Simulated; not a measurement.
All-electron atom: Pa+ in [Rn] 5f2 7s2 (the NIST ground configuration).

Calculated with a radial shooting solver on a logarithmic mesh with Libxc functionals: scalar-relativistic Kohn-Sham, Slater X-alpha with alpha = 0.59, spin-unpolarised, spherical densities, finite nucleus; Fermi nuclear charge, rms radius 5.6995 fm.

Energy parts (hartree):
total: -27116.3644
kinetic: 31707.5682
electron-nucleus: -68524.9309
Hartree: 10088.8674
exchange: -387.8691

Orbitals (lengths in bohr, moments of r in powers of bohr):
| orbital | occ. | eigenvalue (hartree) | <r^2> |
|---|---|---|---|
| 1s | 2 | -4141.270 | 0.0002707 |
| 2s | 2 | -770.6665 | 0.004051 |
| 2p | 6 | -643.2365 | 0.003598 |
| 3s | 2 | -193.7288 | 0.02596 |
| 3p | 6 | -158.2519 | 0.02771 |
| 3d | 10 | -126.7667 | 0.02306 |
| 4s | 2 | -48.97054 | 0.1204 |
| 4p | 6 | -37.37865 | 0.1403 |
| 4d | 10 | -25.49156 | 0.1536 |
| 4f | 14 | -12.81977 | 0.1551 |
| 5s | 2 | -10.90605 | 0.5224 |
| 5p | 6 | -7.34176 | 0.6663 |
| 5d | 10 | -3.55044 | 0.9450 |
| 6s | 2 | -1.85431 | 2.563 |
| 6p | 6 | -1.00561 | 3.932 |
| 7s | 2 | -0.31388 | 16.66 |
| 5f | 2 | -0.25828 | 3.353 |

The highest occupied level is 5f at -7.028 eV. The density falls to 0.001 e/bohr^3 at r = 5.10 bohr.

The run behind this took 0.23 s of wall time on one thread (processor not recorded).
